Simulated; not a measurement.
`[CH3][Ga]([F])[I]` + ethanol → `CC[O][Ga]([CH3])[F]` + HI  (ligand exchange at a Ga–I bond)

Calculated with an electronic-structure code (gas phase, PBE0-D4/def2-TZVP geometries, no zero-point term in ΔE). CBS: MP2 limit from def2 TZ/QZ plus the TZ coupled-cluster correction, frozen cores. Functionals use def2-TZVPP. def2 core potentials past Kr. For Ga, I outer-core shells are correlated without core-valence functions, which leaves a few kJ/mol of doubt a bond. Scalar relativity is left out up to krypton. Each species was taken in one conformer, which may not be the lowest.

```json
{"level": "PBE0-D4", "ΔE (kJ/mol)": "77.4"}
{"level": "PBE", "ΔE (kJ/mol)": "74.1"}
{"level": "HF/def2-TZVPP", "ΔE (kJ/mol)": "81.2"}
{"level": "CCSD/def2-TZVPP", "ΔE (kJ/mol)": "63.5"}
```

**Question.** What does CCSD(T)/CBS give? (An estimate is asked.)

**Answer.** Computed: +68.9 kJ/mol. The listed levels differ from it by 8.5, 5.2, 12.3, -5.4 kJ/mol.

Largest T1 diagnostic among the species: 0.013.

From PBE to PBE0 (25 % exact exchange), in def2-TZVPP and without D4, ΔE moves by +5.6 kJ/mol. The D4 term adds −3.8 kJ/mol with B3LYP and −2.3 kJ/mol with PBE0; it sums over pairs of atoms, weighted by their polarisabilities, and B3LYP, whose exchange is more repulsive, gets the larger term. In def2-TZVPP, CCSD(T) changes the Hartree–Fock value by −19.2 kJ/mol (the triples alone add −1.6 kJ/mol) and MP2 changes it by −13.8 kJ/mol.

B3LYP here is the variant with VWN-RPA as its local correlation; programs differ in this.

CCSD(T)/CBS has its own doubt, a few kJ/mol and more with outer-core shells, so smaller differences from it don't rank the levels.

Wall-clock times of runs on species here (2 to 14 atoms): PBE0-D4/def2-TZVPP single point (4 runs), 0.35 to 2.5 s each on 2 to 4 threads, plus one NVIDIA H100 GPU for one of the runs; PBE0-D4/def2-TZVP vibrational analysis (3 runs), 3.6 to 82 s each on 2 to 4 threads. They ran on AMD EPYC 7B13 or AMD EPYC 7R13 (where recorded). Some hosts and some GPUs were shared, so the times are rough. The program was a development build.
